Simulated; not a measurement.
The rutherfordium ion Rf+, configuration [Rn] 5f14 6d1 7s2 (the NIST ground configuration). All-electron calculation, scalar-relativistic Kohn-Sham, PBEsol, spin-polarised, spherical densities, finite nucleus; open shells are filled with parallel spins first (spin-orbit coupling, left out, can overturn this in heavy ions); Fermi nuclear charge, rms radius 5.95 fm (estimated from 0.836 A^(1/3) + 0.57 fm). Program: a radial shooting solver on a logarithmic mesh with Libxc functionals.

Local quantities along the radius. ELF = 1/(1 + alpha^2) is the electron localisation function; alpha = (tau - tau_W)/tau_unif compares the Pauli kinetic energy density with that of the uniform gas (summed over spins); s = |grad rho|/(2 (3 pi^2)^(1/3) rho^(4/3)) is the reduced gradient; 4 pi r^2 rho is in e/bohr. tau is taken from the large components.

r (bohr),ELF,alpha,s,4 pi r^2 rho
0.001061,1.000,0.01988,0.9305,46.35
0.001462,0.999,0.02550,0.8240,64.83
0.001997,0.999,0.03438,0.7536,87.02
0.002728,0.998,0.04981,0.7134,111.9
0.003727,0.994,0.07913,0.7019,135.8
0.005132,0.980,0.1433,0.7185,153.3
0.007011,0.922,0.2908,0.7545,157.2
0.009578,0.709,0.6409,0.7710,147.5
0.01319,0.393,1.242,0.6546,135.6
0.01802,0.365,1.320,0.3951,144.7
0.02462,0.609,0.8016,0.2835,181.8
0.0339,0.751,0.5764,0.3694,212.2
0.04632,0.581,0.8499,0.4760,192.6
0.06327,0.349,1.367,0.3283,168.3
0.08644,0.593,0.8284,0.2037,199.1
0.119,0.658,0.7215,0.3795,194.2
0.1626,0.332,1.420,0.3339,139.7
0.2222,0.608,0.8032,0.1774,156.0
0.306,0.646,0.7410,0.4442,124.7
0.418,0.290,1.565,0.4103,63.24
0.5711,0.613,0.7939,0.2516,59.52
0.7864,0.548,0.9086,0.4376,42.60
1.074,0.473,1.056,0.5146,23.36
1.468,0.485,1.031,0.7127,11.24
2.005,0.281,1.600,0.9976,4.105
2.761,0.283,1.591,1.045,1.605
3.772,0.531,0.9400,1.669,0.6251
5.154,0.293,1.552,3.894,0.1195
7.097,0.012,9.056,12.84,0.007390
9.696,0.000,162.1,63.59,0.0001199

On this mesh the ELF has minima near r = 0.015, 0.063, 0.16, 0.42, 1.1, 2.4 bohr, which separate the shells, and maxima near 0.034 (0.75), 0.10 (0.69), 0.26 (0.71), 0.67 (0.63), 1.3 (0.50), 3.8 (0.53).

Timing: the calculation behind this took 0.5 s on one thread of Arm Neoverse N1. The host was shared, so the time is rough.
